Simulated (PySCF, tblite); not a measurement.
Isomers of CH13NSi4. Computed with GFN2-xTB (tblite): harmonic, unscaled wavenumbers at the GFN2-xTB geometry, gas phase. Errors from tens to a few hundred cm⁻¹ against measured bands are possible. Modes of hydrogen on silicon can be 10 to 20 % off. One conformer each.

Electronic energies: PBE0/pcSseg-1 single points on the GFN2-xTB geometries (PySCF, gas phase).

```
                      SMILES  electronic energy, lowest = 0 (kcal/mol)
N[Si]([SiH3])([SiH3])C[SiH3]                                       8.4
C[SiH2][Si@H]([SiH3])N[SiH3]                                       0.0
 NC[SiH2][SiH]([SiH3])[SiH3]                                      28.8
```

Question: How do GFN2-xTB zero-point energies change the relative energies?

Answer: 
| SMILES | ZPE (kcal/mol) | of it from modes above 1550 cm⁻¹ | electronic (kcal/mol) | with ZPE, lowest = 0 (kcal/mol) | lowest mode (cm⁻¹) | rings |
| --- | --- | --- | --- | --- | --- | --- |
| C[SiH2][Si@H]([SiH3])N[SiH3] | 78.1 | 46.1 | 0.0 | 0.0 | 7 | 0 |
| N[Si]([SiH3])([SiH3])C[SiH3] | 77.7 | 47.0 | 8.4 | 8.0 | 25 | 0 |
| NC[SiH2][SiH]([SiH3])[SiH3] | 78.9 | 48.4 | 28.8 | 29.6 | 10i | 0 |

The zero-point energies span 1.2 kcal/mol, from `N[Si]([SiH3])([SiH3])C[SiH3]` to `NC[SiH2][SiH]([SiH3])[SiH3]`. Slightly imaginary modes are left out of the zero-point energy: `NC[SiH2][SiH]([SiH3])[SiH3]` 10.1i cm⁻¹. The order is unchanged.

Question: And how do the electronic energies of GFN2-xTB itself compare?

Answer: `C[SiH2][Si@H]([SiH3])N[SiH3]` 0.0; `N[Si]([SiH3])([SiH3])C[SiH3]` 24.0; `NC[SiH2][SiH]([SiH3])[SiH3]` 49.2 kcal/mol, lowest = 0. Against the energies above, taken from the same isomer `C[SiH2][Si@H]([SiH3])N[SiH3]`, the largest difference is 20.4 kcal/mol.

Wall-clock times with 19 atoms in the input: PBE0/pcSseg-1 NMR shielding in PySCF (3 runs), 23 to 50 s each. They ran on one thread of various AMD EPYC and Arm Neoverse processors. The hosts were shared with other jobs.
